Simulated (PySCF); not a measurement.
Compound: C₅H₉FNSi (doublet state).
Atom-mapped SMILES: `[CH3:1][C:2]1[CH:3]=[CH:4][N:5]([SiH3:6])[C@@H:7]1[F:8]` (hydrogens: H9, H10, H11 on C1; H12 on C3; H13 on C4; H14, H15, H16 on Si6; H17 on C7)

Geometry (GFN2-xTB, Å), atoms numbered from 1 in this order:
```xyz
17
C5H9FNSi angstrom
C     -2.6045   -0.5200   -0.1390
C     -1.2535    0.0586    0.0488
C     -0.8705    1.3449    0.3671
C      0.5100    1.4077    0.4228
N      1.0641    0.1729    0.1700
Si     2.7382   -0.2391   -0.0630
C      0.0006   -0.7316   -0.1372
F      0.1346   -1.1925   -1.4675
H     -3.3628    0.2499   -0.0260
H     -2.6944   -0.9652   -1.1315
H     -2.7939   -1.3106    0.5910
H     -1.5329    2.1702    0.5461
H      1.1445    2.2423    0.6411
H      3.0761   -0.3283   -1.4841
H      2.9137   -1.5320    0.6007
H      3.4568    0.8456    0.5994
H      0.0668   -1.6606    0.4513
```

The calculation used UKS B3LYP, pcH-1 on C F H N Si, non-relativistic, mean-field spin-orbit, GIAO (PySCF). Isolated species at its GFN2-xTB geometry, gas phase. A GFN2-xTB geometry isn't a minimum of the functional, and hyperfine couplings can be far from their values at a DFT geometry. Stability of the SCF solution: not tested.

(1) The isotropic 13C couplings are +48.6, +44.5, -37.6, -18.7, -10.3 MHz. Assign them to C1; C2; C3; C4; C7.

(2) The isotropic 1H couplings, averaged over equivalent nuclei, are +59.1, +39.9, -38.3, +7.0, +3.2 MHz. Assign them to H9/H10/H11; H12; H13; H14/H15/H16; H17.

## Answers

(1) 
```csv
site,a_iso (MHz),ρ(0) (bohr⁻³),position,distance from C4 (Å),spin population,largest |T| (MHz)
C1,-18.7,-0.0166,1 bond from C2,3.71,-0.04,1.3
C2,+48.6,+0.0433,a main spin site,2.25,+0.53,88.0
C3,-37.6,-0.0335,1 bond from C2,1.38,-0.19,20.1
C4,+44.5,+0.0396,largest spin population,0.00,+0.53,88.5
C7,-10.3,-0.0091,1 bond from C2,2.27,0.00,3.3
```

(2) 
| site | a_iso (MHz) | ρ(0) (bohr⁻³) | position | distance from C4 (Å) | bound to | spin population there | largest \|T\| (MHz) |
| --- | --- | --- | --- | --- | --- | --- | --- |
| H9/H10/H11 | +39.9 | +0.0089 | 2 bonds from C2 | 4.21 | C1 | -0.04 | 5.3 |
| H12 | +7.0 | +0.0016 | 2 bonds from C4, on C3 of spin population -0.19 | 2.18 | C3 | -0.19 | 4.2 |
| H13 | -38.3 | -0.0086 | 1 bond from C4 | 1.07 | C4 | +0.53 | 22.5 |
| H14/H15/H16 | +3.2 | +0.0007 | 3 bonds from C4 | 3.48 | Si6 | 0.00 | 2.7 |
| H17 | +59.1 | +0.0132 | 2 bonds from C2 | 3.10 | C7 | 0.00 | 3.8 |

ρ(0) is the spin density at the nucleus and T the dipolar tensor; a_iso includes a spin–orbit part; entries for several nuclei are means. The Mulliken spin populations are largest on C4 (+0.53), C2 (+0.53), C3 (-0.19) and N5 (+0.06). The positive populations add up to 1.26 and the negative ones to -0.26, together 2S = 1. The angles at C4 add up to 360.0°, so it is planar. Main spin sites, with 60 % or more of the largest population: C2, C4; positions count bonds from the nearest.

The spin density at the nucleus, in bohr⁻³, is negative for C3 (-0.0335), C1 (-0.0166) and C7 (-0.0091), for instance. A restricted open-shell determinant has no negative spin density anywhere; here it arises because α and β orbitals differ (spin polarisation).

Nuclei that the bonding pattern makes equivalent are averaged, as if the motion that swaps them (rotation, inversion, ring flip) were fast. The three 1H nuclei of mean +39.9 MHz run from 1.5 to 59.9 MHz in the frozen geometry. The three 1H nuclei of mean +3.2 MHz run from -0.2 to 7.7 MHz in the frozen geometry.

C2, the radical centre as drawn in `C[C]1C=CN([SiH3])[C@@H]1F`, holds a spin population of +0.53 out of 1.

On Arm Neoverse V2, one thread, no GPU, shared host with 32 logical CPUs at a one-minute load of 15, this took 84 s of wall time (grids of density and orbitals included) and 1.1 GiB of memory at its peak.
